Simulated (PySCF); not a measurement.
# Relativistic effects on the NMR shieldings of RuCp(CO)2(OH) ([O+]#[C-]->[Ru+]1234([OH])(<-[C-]#[O+])<-[cH]5[cH]->1[cH]->2[cH-]->3[cH]->45, C₇H₆O₃Ru)

Geometry (Å), atoms numbered from 1 in this order:
```xyz
17

Ru   -0.0211    0.0492   -0.6176
C     0.9425   -0.9158    1.1951
C    -0.4447   -1.2039    1.2454
C    -1.1696    0.0115    1.3370
C    -0.2096    1.0840    1.3487
C     1.0873    0.5149    1.2611
H     1.7484   -1.6438    1.1282
H    -0.8850   -2.1930    1.1289
H    -2.2515    0.1103    1.3964
H    -0.4361    2.1455    1.4383
H     2.0284    1.0628    1.2757
C     1.4289    0.1962   -1.7610
O     2.3623    0.3068   -2.4187
C    -0.9936    1.2865   -1.5947
O    -1.5991    2.0888   -2.1478
O    -0.8008   -1.5325   -1.6036
H    -0.8153   -1.3681   -2.5512
```

Method: GIAO shieldings at PBE0/pcSseg-1 (x2c-TZVPall-2c with s functions decontracted on Ru), no solvent, Gaussian nuclear model, structure from PBE0-D3(BJ)/def2-SVP; PySCF 2.14 with density-fitted X2C routines.

Equivalent atoms are averaged.

Isotropic shieldings, spin-free X2C:
```tsv
atoms	σ (ppm)
Ru1	-645
O13/O15	-85.7
O16	555.7
C2/C3/C4/C5/C6	89.1
C12/C14	-42.8
H7/H8/H9/H10/H11	26.12
H17	37.18
```

(1) Give the shieldings of the two-component calculation and the changes.

(2) How much does spin–orbit coupling lower the total energy, and what happens to the HOMO–LUMO gap?

## Answers

(1) 
```tsv
atoms	place against the nearest atom past Zn	spin change	σ, full (ppm)
Ru1	itself	+549	-96
O13/O15	2 bonds away	+1.8	-83.8
O16	bonded	+1.3	557.0
C2/C3/C4/C5/C6	bonded	+1.0	90.1
C12/C14	bonded	+14.4	-28.5
H7/H8/H9/H10/H11	2 bonds away	-0.17	25.95
H17	2 bonds away	-0.30	36.88
```

Spin change: spin–orbit X2C less spin-free X2C; at a heavy nucleus it also holds the spin-dependent field terms, which shield all compounds of the element alike (a few ppm at F already). Among H and C the largest spin change is at C12/C14 (bonded): shielded by 14.4 ppm, so its chemical shift falls against a spin-free estimate.

(2) With screened-nuclear spin–orbit coupling the energy falls by 9.7 eV, nearly all of it in the cores of the heavy atoms; the gap goes from 4.91 to 4.90 eV.

Timing: of two timed runs behind this (inputs of 17 atoms), the shorter took 3.2 min of wall time and the longer 11 min, on one thread of Arm Neoverse V1. The hosts were shared with other jobs.
